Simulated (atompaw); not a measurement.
**Ac: PAW (atompaw) pseudisation with LDA (PW92), scalar-relativistic reference atom.**

* Element: Ac
* Generator: atompaw 4.2.0.5
* Type: PAW
* Functional: LDA (PW92)
* Relativity: scalar-relativistic
* Frozen core: [Xe] 4f14 5d10
* Valence charge: 11
* Reference configuration: 6s2 6p6 6d1.5 7s1.5 7p0
* Partial waves: 6s (bound): rc 2.60 bohr; 7s (bound): rc 3.00 bohr; 6p (bound): rc 2.80 bohr; 7p (bound, empty): rc 3.00 bohr; 6d (bound): rc 3.00 bohr; 6d channel at 0.15 Ry: rc 3.00 bohr; 5f channel at 0.15 Ry: rc 2.80 bohr; 5f channel at 1.75 Ry: rc 3.00 bohr
* Local potential: bessel scheme, radius 2.85 bohr
* Core correction: smooth core density matched at 2.95 bohr
* Augmentation charge: sinc compensation charge, radius 2.90 bohr; PAW radius 3.00 bohr; waves and projectors: custom rrkj gramschmidtortho

All-electron outer shells of the reference configuration (LDA (PW92), scalar-relativistic, ld1.x):

```json
{"shell": "5p", "level (eV)": "-174.68", "outermost node (bohr)": "0.43", "outermost maximum (bohr)": "0.75"}
{"shell": "5d", "level (eV)": "-79.75", "outermost node (bohr)": "0.45", "outermost maximum (bohr)": "0.86"}
{"shell": "6s", "level (eV)": "-40.41", "outermost node (bohr)": "0.83", "outermost maximum (bohr)": "1.45"}
{"shell": "6p", "level (eV)": "-19.87", "outermost node (bohr)": "0.95", "outermost maximum (bohr)": "1.75"}
{"shell": "7s", "level (eV)": "-3.94", "outermost node (bohr)": "1.90", "outermost maximum (bohr)": "3.76"}
{"shell": "6d", "level (eV)": "-2.16", "outermost node (bohr)": "1.17", "outermost maximum (bohr)": "2.68"}
{"shell": "7p", "level (eV)": "-1.19", "outermost node (bohr)": "2.41", "outermost maximum (bohr)": "5.33"}
```

**Question.** Does the generator finish with these settings?

**Answer.** Yes, a potential is produced.

**Question.** Estimate the cutoffs (Ry, on a coarse ladder) from which the occupation-weighted sum of valence levels, in a spherical-Bessel basis at the reference potential, stays within 10 and 1 mRy of its value at 400 Ry.

**Answer.** 10 Ry and 18 Ry.

**Question.** What does a ghost test show?

**Answer.** No extra level below or beside the all-electron valence levels (s, p, d, f tested).

**Question.** Is the overlap operator S = 1 + Σ q|β⟩⟨β| positive definite (Bessel basis up to 400 Ry)?

**Answer.** Yes: its lowest eigenvalue is 0.11 (s channel).

The atompaw run behind this needed 9.7 s on one thread (processor not recorded).
